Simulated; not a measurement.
What each rung costs, and what it gives

Saddle point of CH₁₆O₂Si₄, closed shell (CH₁₂Si₄ ([CH3][Si]([SiH3])([SiH3])[SiH3]) + H₂O + H₂O → CH₁₀Si₃ ([CH3][SiH]([SiH3])[SiH3]) + SiH₄O ([OH][SiH3]) + H₂O; bonds formed: Si1–H8, Si2–O9; bonds broken: Si1–Si2, H8–O9), PBE0-D4/def2-TZVP structure:

Si1  (-0.428, -0.160, -0.558)
Si2  (-0.256, 0.144, 2.004)
Si3  (1.170, -1.873, -0.620)
Si4  (-2.604, -1.024, -0.581)
C5  (-0.150, 1.050, -1.985)
H6  (2.183, 1.597, 0.660)
O7  (2.642, 1.067, -0.005)
H8  (-0.065, 1.193, 0.594)
O9  (0.416, 1.919, 1.536)
H10  (1.003, -0.166, 2.722)
H11  (-0.793, -1.252, 1.750)
H12  (-1.367, 0.726, 2.804)
H13  (0.525, -3.182, -0.920)
H14  (1.883, -2.005, 0.677)
H15  (2.159, -1.587, -1.694)
H16  (-3.109, -1.066, -1.983)
H17  (-3.535, -0.171, 0.210)
H18  (-2.644, -2.403, -0.027)
H19  (0.867, 1.444, -1.935)
H20  (-0.277, 0.535, -2.940)
H21  (-0.858, 1.881, -1.952)
H22  (3.403, 0.691, 0.442)
H23  (-0.165, 2.644, 1.800)
(Å)

Barriers are electronic and count from the start structure reached by relaxing down the imaginary mode.

Program: an electronic-structure code. Basis: as named in each row. Cores are frozen in the correlated methods. B3LYP uses VWN-RPA correlation. Extrapolation: Hartree–Fock as exp(−7.88 √X), correlation as X^−2.97.

Times are rough, for one single point on 4 threads of a shared host (AMD EPYC 7R13), with one NVIDIA H100 (or a share of it) where marked.

The estimate by CCSD(T) at an estimated basis limit (MP2 extrapolated from triple and quadruple zeta, plus CCSD(T) − MP2 in triple zeta) is 48.54 kcal/mol.

```csv
method,basis,time (s),barrier (kcal/mol),method less estimate
HF,STO-3G,under 1,111.09,62.55
PBE-D4,STO-3G,1,53.01,4.47
SPW92,def2-SVP,2,33.26,-15.28
B3LYP-D4,6-31G,2,59.70,11.15
PBE-D4,def2-SVP,2,40.55,-7.99
PBE0-D4,def2-SVP,3,46.60,-1.94
SPW92,def2-TZVPP,5 (H100),33.37,-15.17
wB97X-V,def2-TZVPP,5 (H100),48.89,0.35
wB97M-V,def2-TZVPP,5 (H100),46.87,-1.67
B3LYP-D4,def2-TZVPP,6 (H100),48.20,-0.34
B2PLYP,def2-TZVPP,6 (H100),49.26,0.72
r2SCAN0-D4,def2-TZVPP,6 (H100),46.57,-1.98
PBE-D4,def2-TZVPP,6 (H100),40.37,-8.18
BHLYP-D4,def2-TZVPP,6 (H100),53.85,5.31
RPA on PBE,def2-TZVPP,6 (H100),48.65,0.11
CAM-B3LYP-D4,def2-TZVPP,7 (H100),49.50,0.96
PBE-QIDH,def2-TZVPP,7 (H100),47.87,-0.67
BLYP-D4,def2-TZVPP,8 (H100),44.47,-4.08
PBE0-D4,def2-TZVPP,8 (H100),45.32,-3.22
r2SCAN-D4,def2-TZVPP,8 (H100),42.81,-5.73
B97M-V,def2-TZVPP,9 (H100),46.81,-1.74
MP2,def2-QZVPP,10 (H100),46.13,-2.41
wB97M-V,def2-SVP,11,47.92,-0.62
CCSD(T),def2-SVP,11 (H100),54.55,6.01
CCSD(T),def2-TZVPP,44 (H100),49.52,0.98
```

All methods are single points on the PBE0-D4 structures.

No T1 diagnostic of these runs exceeds 0.014.

Labels in which every atom is bracketed show which atoms are joined, not bond orders.
